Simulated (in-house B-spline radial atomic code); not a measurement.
A run on neutral berkelium that did not converge. Method: scalar-relativistic (X2C) wB97X, spin-polarised, spherical fractional occupations, Fermi nucleus of rms radius 5.81532 fm; computed with a B-spline radial code for spherical atoms.

Command:
```bash
python run_scf.py task.json out
```
Settings (nuclear radius in fm, mass in u):
```
Z                97
configuration    [Rn] 5f9 7s2
hamiltonian      x2c
method           wb97x
spin_polarised   True
nucleus          fermi
rms_radius       5.81532
atomic_mass      247.07031
speed_of_light   137.035999084
```

First and last ten iterations of the last attempt (damped for 15 steps, keeping 80 % of the old Fock matrix, then DIIS):
```
 iter        energy (Eh)    residual
    1      -32060.337939    1.78e+00
    2      -32074.828498    6.70e-01
    3      -32081.849321    5.06e-01
    4      -32085.666882    3.44e-01
    5      -32087.699633    2.33e-01
    6      -32088.760633    1.58e-01
    7      -32089.305813    1.10e-01
    8      -32089.584433    8.17e-02
    9      -32089.728435    6.28e-02
   10      -32089.805140    4.96e-02
  111      -32089.918026    3.94e-04
  112      -32089.917761    7.52e-04
  113      -32089.917454    1.18e-03
  114      -32089.917773    6.90e-04
  115      -32089.918001    4.41e-04
  116      -32089.917853    6.47e-04
  117      -32089.917835    6.39e-04
  118      -32089.917716    8.59e-04
  119      -32089.918049    2.83e-04
  120      -32089.918023    3.11e-04
 not converged after 120 iterations
```

The smallest residual met was 1.9e-04; the threshold is about 1e-06. No energy from this run should be used. Cost of the run: 50 s on 1 thread of Arm Neoverse V1, on a shared host.
